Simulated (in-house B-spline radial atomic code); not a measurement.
**Removing one electron from Sg44+**

Closed shell [Kr] 4d10 4f14 5s2. Computed with a B-spline radial code for spherical atoms: Koopmans values of Dirac-Hartree-Fock plus a diagonal self-energy, in second order or with its direct term screened (direct RPA, with the hole-particle interaction, or full time-dependent Hartree-Fock), linearised in energy; no-pair Dirac-Coulomb Hamiltonian, finite nucleus. Shifts add to the Koopmans value (the ΔSCF shift is orbital relaxation alone); the final value takes TDHF screening with Breit and QED.

The configuration is carried over from the isoelectronic series.

Command:
```bash
python run_mb.py task.json out
```
Settings (nuclear radius in fm, box in bohr, cutoff in hartree):
```
basis_form          2
Z                   106
core_configuration  [Kr] 4d10 4f14 5s2
rms_radius          5.96664
mass_number         269
speed_of_light      137.036
box_radius          2.763
lmax                7
intervals           56
virtual_cutoff      44944.0
```

Run time, properties included: 2.1 min on 1 thread of Arm Neoverse N1, on a shared host.

Energies in eV:

```json
{"subshell": "5s1/2", "Koopmans": "2001.02", "ΔSCF shift": "-0.579", "second order": "?", "direct RPA": "?", "hole-particle": "?", "TDHF": "?", "Breit + QED": "?", "final": "?"}
```

**Question.** What does the self-energy do to 5s1/2?

**Answer.** It shifts the removal energy by 3.409 eV in second order, 2.765 with direct RPA, 2.947 with the hole-particle term and 3.008 with TDHF screening (quasi-particle weight 0.996); Breit and QED add -4.283 eV. The final value is 1999.75 eV.
